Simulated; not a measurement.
The cluster Ti₂C₂. The state is a quintet with charge 0. Geometry PBE0-D4/def2-SVP; atoms count from 1.

```xyz
4

Ti   -1.2802    0.8579   -0.9598
Ti   -0.0109   -1.3642   -0.3080
C     1.0327   -0.1783    0.9079
C     0.2584    0.6846    0.3599
```

The structure comes from a short search, and lower isomers may exist.

(1) Estimate the Mulliken populations from the PBE0/def2-TZVP orbitals of the program.

(2) Where does the spin sit?

(3) And the Mayer bond orders between heavy atoms (over 0.3)?

Results:

(1) 
```tsv
atom	charge (e)	spin (α − β)	d electrons
Ti1	0.24	2.07	2.64
Ti2	0.43	1.89	2.50
C3	-0.44	0.23	–
C4	-0.23	-0.18	–
```
Mulliken values depend strongly on the basis.

(2) Summed by element: Ti 3.95, C 0.05, of 4 unpaired in all. Largest on single atoms: Ti1 2.07, Ti2 1.89, C3 0.23.

(3) Ti1–Ti2 1.51 (2.64 Å); Ti1–C4 0.82 (2.03 Å); Ti2–C3 1.00 (1.99 Å); Ti2–C4 0.50 (2.17 Å); C3–C4 2.04 (1.28 Å).
